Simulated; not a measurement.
Results of a calculation; reference values are marked as such.
Lv, 116 electrons, occupied as [Rn] 5f14 6d10 7s2 7p4 (a chosen configuration; the ground configuration is not known).

Level of theory: Dirac Kohn-Sham, BLYP, spin-unpolarised, spherical densities, finite nucleus; open shells are shared between the two j in proportion to 2j + 1; Fermi nuclear charge, rms radius 6.12 fm (a radial shooting solver on a logarithmic mesh with Libxc functionals).

Energy parts (eV):
total: -1421555.88
kinetic: 2120238.81
electron-nucleus: -4020292.46
Hartree: 499148.27
exchange-correlation: -20650.50

Orbitals (lengths in bohr, moments of r in powers of bohr):
| orbital | occ. | eigenvalue (eV) | <1/r> |
|---|---|---|---|
| 1s1/2 | 2 | -210994.6 | 204.4 |
| 2s1/2 | 2 | -43653.12 | 55.60 |
| 2p1/2 | 2 | -42727.75 | 57.03 |
| 2p3/2 | 4 | -29406.61 | 30.00 |
| 3s1/2 | 2 | -11801.13 | 19.23 |
| 3p1/2 | 2 | -11308.85 | 19.46 |
| 3p3/2 | 4 | -8067.661 | 12.29 |
| 3d3/2 | 4 | -7258.233 | 12.19 |
| 3d5/2 | 6 | -6731.650 | 11.21 |
| 4s1/2 | 2 | -3437.628 | 8.117 |
| 4p1/2 | 2 | -3187.271 | 8.098 |
| 4p3/2 | 4 | -2252.777 | 5.671 |
| 4d3/2 | 4 | -1855.732 | 5.504 |
| 4d5/2 | 6 | -1711.234 | 5.154 |
| 4f5/2 | 6 | -1191.675 | 4.946 |
| 4f7/2 | 8 | -1148.660 | 4.816 |
| 5s1/2 | 2 | -929.1728 | 3.753 |
| 5p1/2 | 2 | -813.6880 | 3.669 |
| 5p3/2 | 4 | -538.9242 | 2.730 |
| 5d3/2 | 4 | -368.7927 | 2.532 |
| 5d5/2 | 6 | -330.9796 | 2.387 |
| 6s1/2 | 2 | -188.1307 | 1.701 |
| 6p1/2 | 2 | -143.9870 | 1.598 |
| 5f5/2 | 6 | -127.8873 | 2.045 |
| 5f7/2 | 8 | -119.3572 | 1.991 |
| 6p3/2 | 4 | -81.2523 | 1.197 |
| 6d3/2 | 4 | -28.8722 | 0.9594 |
| 6d5/2 | 6 | -23.2981 | 0.8913 |
| 7s1/2 | 2 | -20.8003 | 0.6640 |
| 7p1/2 | 1.33333 | -10.3296 | 0.5529 |
| 7p3/2 | 2.66667 | -3.9587 | 0.3729 |

The highest occupied level is 7p3/2 at -3.959 eV. Summed over all electrons, <r^2> = 98.69 bohr^2, which gives a Langevin (diamagnetic) susceptibility term of -78.2 x 10^-6 cm^3/mol.

Run time: the calculation behind this needed 0.35 s of wall time on one thread of Intel Xeon Platinum 8259CL. The host was shared, so the time is rough.
